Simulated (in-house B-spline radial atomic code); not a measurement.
Configurations of Bk III (Bk2+), with energies counted from [Rn] 5f9. Level of theory: Dirac-Hartree-Fock, average of configuration, Fermi nucleus of rms radius 5.81532 fm; calculated with a radial B-spline atomic code at the basis-set limit. Energies include first-order Breit, QED and recoil terms.

Occupations are held fixed; configurations that lie above the ionisation limit could autoionise.

```json
{"configuration": "[Rn] 5f8 8p1", "E - E(ref) (eV)": "13.371", "highest orbital": "8p3/2", "its <r> (bohr)": "8.095"}
{"configuration": "[Rn] 5f8 9g1", "E - E(ref) (eV)": "19.455", "highest orbital": "9g7/2", "its <r> (bohr)": "37.1"}
{"configuration": "[Rn] 5f8 10g1", "E - E(ref) (eV)": "19.742", "highest orbital": "10g7/2", "its <r> (bohr)": "46.59"}
{"configuration": "[Xe] 4f14 5d10 5f9 6s2 6p5 7s1", "E - E(ref) (eV)": "24.848", "highest orbital": "7s1/2", "its <r> (bohr)": "3.398"}
{"configuration": "[Xe] 4f14 5d10 5f9 6s2 6p5 10s1", "E - E(ref) (eV)": "39.802", "highest orbital": "10s1/2", "its <r> (bohr)": "15.89"}
{"configuration": "[Xe] 4f14 5d10 5f9 6s2 6p5 9d1", "E - E(ref) (eV)": "40.064", "highest orbital": "9d5/2", "its <r> (bohr)": "16.19"}
{"configuration": "[Xe] 4f14 5d9 5f9 6s2 6p6 8s1", "E - E(ref) (eV)": "137.65", "highest orbital": "8s1/2", "its <r> (bohr)": "6.554"}
{"configuration": "[Xe] 4f14 5d9 5f9 6s2 6p6 9g1", "E - E(ref) (eV)": "145.65", "highest orbital": "9g7/2", "its <r> (bohr)": "37.1"}
```

(1) Order these further configurations by energy, lowest first.
A. [Rn] 5f8 8g1
B. [Xe] 4f14 5d10 5f9 6s2 6p5 8d1
C. [Xe] 4f14 5d10 5f9 6s2 6p5 10g1
D. [Rn] 5f8 8d1
E. [Rn] 5f8 6g1

(2) How far above the reference does [Rn] 5f8 9p1 lie?

(3) How far above the reference does [Xe] 4f14 5d9 5f10 6s2 6p6 lie?

(4) How far above the reference does [Rn] 5f8 7p1 lie?

## Answers

(1) D (15.647 eV), E (17.563 eV), A (19.052 eV), B (38.384 eV), C (42.444 eV).

(2) 16.135 eV; its least bound orbital is 9p3/2 with <r> = 12.71 bohr.

(3) 125.37 eV; its least bound orbital is 5f7/2 with <r> = 1.202 bohr.

(4) 7.0689 eV; its least bound orbital is 7p3/2 with <r> = 4.458 bohr.

Cost: 18 timed runs behind this needed 2.2 to 8.8 s of wall time each (median 2.4 s), on one thread (processor not recorded).
